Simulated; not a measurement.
Isolated molecules relaxed with PBE0-D4/def2-TZVP; ΔE leaves out vibrations. CCSD(T)/CBS adds triple-zeta CCSD(T) − MP2 to the extrapolated MP2 energy (def2 sets, frozen cores). For Ga, Se outer-core shells are correlated without core-valence functions, which leaves a few kJ/mol of doubt a bond. Scalar relativity is left out up to krypton. One conformer a species, not always the lowest. Close contacts that the SMILES don't draw, and that count in the energies: Ga···Cl 2.78 Å in `Cl[SiH2][CH2][GaH2]`.

Consider the redistribution: `Cl[SiH2]C[SiH2]Cl` + `[GaH2][SeH]` → `Cl[SiH2][SeH]` + `Cl[SiH2][CH2][GaH2]`.

| species | CCSD(T)/CBS(def2) energy (Eh) |
| --- | --- |
| `Cl[SiH2]C[SiH2]Cl` | -1539.49372 |
| `[GaH2][SeH]` | -4326.46797 |
| `Cl[SiH2][SeH]` | -3151.43476 |
| `Cl[SiH2][CH2][GaH2]` | -2714.50689 |

Problem. Work out ΔE.

Solution. ΔE = (-3151.43476) + (-2714.50689) − (-1539.49372) − (-4326.46797) = 0.02004 Eh = +52.6 kJ/mol.

Largest T1 diagnostic among the species: 0.012.

The D4 term adds −5.9 kJ/mol with B3LYP and −2.6 kJ/mol with PBE0; it sums over pairs of atoms, weighted by their polarisabilities, and B3LYP, whose exchange is more repulsive, gets the larger term. In def2-TZVPP, CCSD(T) changes the Hartree–Fock value by −20.0 kJ/mol (the triples alone add −2.7 kJ/mol) and MP2 changes it by −23.4 kJ/mol.

B3LYP here is the variant with VWN-RPA as its local correlation; programs differ in this.

Wall times of runs on species here (5 to 11 atoms): PBE0-D4/def2-TZVPP single point (4 runs), 2 to 13 s each on 2 to 4 threads; PBE0-D4/def2-TZVP vibrational analysis (3 runs), 51 to 90 s each on 2 threads, plus one NVIDIA H100 GPU for one of the runs. The processor was Arm Neoverse V2 (where recorded). Some hosts and some GPUs were shared, and the program was a development build.
